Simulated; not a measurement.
Reactions of `CO[Si](O)(O)O[SiH3]`.

Calculated with an electronic-structure code (gas phase, PBE0-D4/def2-TZVP geometries, no zero-point term in ΔE). CCSD(T)/CBS is the MP2 limit (def2-TZVPP, def2-QZVPP) plus CCSD(T) − MP2 in def2-TZVPP, frozen cores. This one scheme is used for every species. DFT in def2-TZVPP. B3LYP here is the variant with VWN-RPA as its local correlation; programs differ in this. Each species was taken in one conformer, which may not be the lowest.

```json
{"reaction": "`CO[Si](O)(O)O[SiH3]` + `B[SiH](O)[SiH3]` → `B[SiH]([SiH3])O[SiH3]` + `CO[Si](O)(O)O`", "CCSD(T)/CBS(def2) (eV)": "0.07"}
{"reaction": "`CO[Si](O)(O)O[SiH3]` + `OC[SiH2]Cl` → `OC([SiH3])[SiH2]Cl` + `CO[Si](O)(O)O`", "CCSD(T)/CBS(def2) (eV)": "?"}
{"reaction": "`CO[Si](O)(O)O[SiH3]` + `OC(F)CF` → `OC(F)([SiH3])CF` + `CO[Si](O)(O)O`", "CCSD(T)/CBS(def2) (eV)": "1.46"}
{"reaction": "`CO[Si](O)(O)O[SiH3]` + `O[SiH](Cl)Cl` → `[SiH3]O[SiH](Cl)Cl` + `CO[Si](O)(O)O`", "CCSD(T)/CBS(def2) (eV)": "0.08"}
{"reaction": "`CO[Si](O)(O)O[SiH3]` + `NC[SiH2]S` → `NC[SiH2]S[SiH3]` + `CO[Si](O)(O)O`", "CCSD(T)/CBS(def2) (eV)": "0.50"}
```

Question: Fill in the missing values. (Estimate.)

Answer: Computed: `CO[Si](O)(O)O[SiH3]` + `OC[SiH2]Cl` → `OC([SiH3])[SiH2]Cl` + `CO[Si](O)(O)O`: +1.22 eV.

Largest T1 diagnostic: 0.014, for `B[SiH](O)[SiH3]`.

Wall-clock times of runs on species here: PBE0-D4/def2-TZVP vibrational analysis (6 runs), 99 s to 3.6 min each. They ran on 2 to 4 threads of Arm Neoverse V1 or Arm Neoverse V2 (where recorded). Some shared hosts; development build.
